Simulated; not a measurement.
Born–Oppenheimer molecular dynamics of ClH6OPSi2 (11 atoms, charge 0, multiplicity 1). It starts from a relaxed structure.

Method: RKS BLYP/STO-3G.

* ensemble: NVT, Langevin thermostat
* time step: 0.5 fs
* steps asked: 335
* set temperature: 700 K
* friction: 0.02 /fs
* seed: 341247

First frame:

```xyz
11
Properties=species:S:1:pos:R:3
Si -1.775 0.488 1.228
Si 0.310 0.521 0.294
Cl 1.811 0.130 1.805
O 0.362 -0.712 -0.905
P 1.850 -0.642 -1.896
H -1.844 1.443 2.322
H -2.762 0.863 0.225
H -2.103 -0.836 1.731
H 0.707 1.834 -0.229
H 1.196 -1.201 -3.045
H 2.314 -1.946 -1.509
```

Problem. What does the run give?

Solution. All steps were run.

- steps done: 335
- time covered: 167.5 fs
- mean temperature over the second half: 670 K
- spread of the potential energy over the second half: 18.5 meV per atom
- mean potential energy of the second half above the start: 74.2 meV per atom

A run of 0.17 ps of so small a system gives no equilibrium averages. Limits of this set-up: minimal basis.

Problem. What happens to the structure?

Solution. The same pairs are bonded in the first frame and the last. Pairs count as bonded within 1.25 times the sum of covalent radii (0.12 Å more for H–H). The details hang on the random start.

Problem. How do temperature and energy run in time?

Solution. 
```json
{"time (fs)": "0.0", "T (K)": "636", "potential energy less start (eV)": "0.000"}
{"time (fs)": "8.0", "T (K)": "284", "potential energy less start (eV)": "0.294"}
{"time (fs)": "16.0", "T (K)": "275", "potential energy less start (eV)": "0.276"}
{"time (fs)": "24.0", "T (K)": "331", "potential energy less start (eV)": "0.429"}
{"time (fs)": "32.0", "T (K)": "527", "potential energy less start (eV)": "0.392"}
{"time (fs)": "40.0", "T (K)": "401", "potential energy less start (eV)": "0.564"}
{"time (fs)": "48.0", "T (K)": "377", "potential energy less start (eV)": "0.725"}
{"time (fs)": "56.0", "T (K)": "616", "potential energy less start (eV)": "0.724"}
{"time (fs)": "64.0", "T (K)": "571", "potential energy less start (eV)": "0.595"}
{"time (fs)": "72.0", "T (K)": "723", "potential energy less start (eV)": "0.540"}
{"time (fs)": "80.0", "T (K)": "721", "potential energy less start (eV)": "0.760"}
{"time (fs)": "88.0", "T (K)": "570", "potential energy less start (eV)": "0.584"}
{"time (fs)": "96.0", "T (K)": "711", "potential energy less start (eV)": "0.529"}
{"time (fs)": "104.0", "T (K)": "582", "potential energy less start (eV)": "0.639"}
{"time (fs)": "112.0", "T (K)": "681", "potential energy less start (eV)": "0.903"}
{"time (fs)": "120.0", "T (K)": "626", "potential energy less start (eV)": "1.048"}
{"time (fs)": "128.0", "T (K)": "747", "potential energy less start (eV)": "0.837"}
{"time (fs)": "136.0", "T (K)": "977", "potential energy less start (eV)": "0.767"}
{"time (fs)": "144.0", "T (K)": "709", "potential energy less start (eV)": "0.919"}
{"time (fs)": "152.0", "T (K)": "536", "potential energy less start (eV)": "0.910"}
{"time (fs)": "160.0", "T (K)": "549", "potential energy less start (eV)": "1.039"}
```

Time of the run: 30 min on 1 thread of AMD EPYC (Zen 3), on a shared host, peak memory 0.11 GiB.
